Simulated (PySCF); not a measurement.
A GIAO shielding run with PySCF (density fitting, non-relativistic, gas phase) on `CN[C@](C)([SiH3])[SiH2][SiH2]F`, C₃H₁₄FNSi₃:

```
$ OMP_NUM_THREADS=1 python probes_run.py task.json out

{"job": {"kind": "nmr", "xc": "PBE0", "basis": "pcSseg-1"}, "charge": 0, "multiplicity": 1}
C     -1.292080     0.171543    -1.753010
N     -0.817585     0.802082    -0.535843
C     -0.423697    -0.086861     0.564474
C     -1.526235    -1.062209     0.987822
Si    -0.010065     1.082790     2.026650
Si     1.148826    -1.039770     0.013253
Si     2.465305     0.373888    -1.230869
F      3.966811    -0.229893    -1.154041
H     -2.233269    -0.382684    -1.633853
H     -0.533827    -0.516427    -2.125430
H     -1.447988     0.949570    -2.501251
H     -1.536432     1.446466    -0.215943
H     -2.445659    -0.531233     1.241292
H     -1.206924    -1.623971     1.862447
H     -1.752033    -1.778167     0.198474
H      0.982725     2.066976     1.603483
H     -1.240617     1.781650     2.421756
H      0.466161     0.299879     3.167800
H      1.783433    -1.595022     1.223131
H      0.745503    -2.256723    -0.726415
H      2.237225     0.406019    -2.675729
H      2.660012     1.741483    -0.759048
```

Hardware: 1 thread of an Arm Neoverse V1, shared host. The job also computes population analyses, field gradients.

Task: How large is the calculation?

Result: 90 electrons, 227 basis functions and 1245 auxiliary functions.

Task: How long does it take, and how much memory does it need?

Result: 56 s of wall time, with 13 SCF cycles and 5 response iterations; peak memory 1.1 GiB. Times on a shared host scatter by some tens of per cent.
